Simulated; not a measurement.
Ionisation ladder of uranium, from U XLV to U LXVI. Each ion is in the ground configuration listed by NIST, and IE = E(next ion) - E(this ion). Method: Dirac Kohn-Sham, exchange-only PBE, spin-unpolarised, spherical densities, finite nucleus; open shells fill j = l - 1/2 first; Fermi nuclear charge, rms radius 5.8571 fm; computed with a radial shooting solver on a logarithmic mesh with Libxc functionals.

| species | configuration | E (hartree) | IE, Delta-SCF (eV) | -e(HOMO) (eV) | HOMO | <r> HOMO (bohr) | IE, NIST (eV) | kind | error (eV) |
|---|---|---|---|---|---|---|---|---|---|
| U XLV | [Kr] 4d10 4f2 | -26848.9920 | 2138.8 | 2100.7 | 4f5/2 | 0.298 | 2140 | theory | -1.2 |
| U XLVI | [Kr] 4d10 4f1 | -26770.3929 | 2215.6 | 2177.0 | 4f5/2 | 0.295 | 2220 | theory | -4.4 |
| U XLVII | [Kr] 4d10 | -26688.9699 | 2577.7 | 2542.2 | 4d5/2 | 0.321 | 2578 | theory | -0.3 |
| U XLVIII | [Kr] 4d9 | -26594.2409 | 2649.1 | 2613.3 | 4d5/2 | 0.320 | 2646 | theory | +3.1 |
| U XLIX | [Kr] 4d8 | -26496.8899 | 2721.0 | 2684.9 | 4d5/2 | 0.318 | 2718 | theory | +3.0 |
| U L | [Kr] 4d7 | -26396.8958 | 2793.5 | 2757.1 | 4d5/2 | 0.316 | 2794 | theory | -0.5 |
| U LI | [Kr] 4d6 | -26294.2379 | 2866.5 | 2829.9 | 4d5/2 | 0.314 | 2867 | theory | -0.5 |
| U LII | [Kr] 4d5 | -26188.8956 | 2940.1 | 2903.2 | 4d5/2 | 0.312 | 2938 | theory | +2.1 |
| U LIII | [Kr] 4d4 | -26080.8488 | 3075.3 | 3037.3 | 4d3/2 | 0.303 | 3073 | theory | +2.3 |
| U LIV | [Kr] 4d3 | -25967.8324 | 3151.7 | 3113.4 | 4d3/2 | 0.302 | 3147 | theory | +4.7 |
| U LV | [Kr] 4d2 | -25852.0107 | 3228.5 | 3190.0 | 4d3/2 | 0.300 | 3228 | theory | +0.5 |
| U LVI | [Kr] 4d1 | -25733.3639 | 3305.9 | 3267.2 | 4d3/2 | 0.298 | 3301 | theory | +4.9 |
| U LVII | [Kr] | -25611.8732 | 3606.3 | 3569.2 | 4p3/2 | 0.311 | 3602 | theory | +4.3 |
| U LVIII | [Ar] 3d10 4s2 4p5 | -25479.3427 | 3680.8 | 3643.5 | 4p3/2 | 0.309 | 3675 | theory | +5.8 |
| U LIX | [Ar] 3d10 4s2 4p4 | -25344.0753 | 3755.5 | 3718.1 | 4p3/2 | 0.308 | 3753 | theory | +2.5 |
| U LX | [Ar] 3d10 4s2 4p3 | -25206.0635 | 3830.3 | 3792.9 | 4p3/2 | 0.307 | 3827 | theory | +3.3 |
| U LXI | [Ar] 3d10 4s2 4p2 | -25065.3013 | 4228.8 | 4187.9 | 4p1/2 | 0.281 | 4214 | theory | +14.8 |
| U LXII | [Ar] 3d10 4s2 4p1 | -24909.8948 | 4310.7 | 4269.7 | 4p1/2 | 0.280 | 4299 | theory | +11.7 |
| U LXIII | [Ar] 3d10 4s2 | -24751.4782 | 4534.6 | 4494.4 | 4s1/2 | 0.285 | 4513 | theory | +21.6 |
| U LXIV | [Ar] 3d10 4s1 | -24584.8342 | 4615.6 | 4575.0 | 4s1/2 | 0.284 | 4598 | semi-emp. | +17.6 |
| U LXV | [Ar] 3d10 | -24415.2135 | 7393.6 | 7308.6 | 3d5/2 | 0.136 | 7393 | theory | +0.6 |
| U LXVI | [Ar] 3d9 | -24143.5032 | 7564.6 | 7478.9 | 3d5/2 | 0.135 | 7550 | theory | +14.6 |

Reference values: NIST Atomic Spectra Database (exp. = measured, semi-emp. = semi-empirical, theory = theoretical value adopted there). The ionisation energy per charge of the ion left behind rises most, in proportion, at U LXV ([Ar] 3d10), from 72.119 to 113.75 eV. Spin polarisation and multiplet splitting are left out, so open shells lie too high by an amount that depends on their filling.

Beside tabulated values, note that spin-unpolarised runs miss the spin-polarisation part of the exchange energy of open shells.

Timing: 23 timed runs behind this took 0.07 to 0.12 s of wall time each (median 0.1 s), on one thread (processor not recorded).
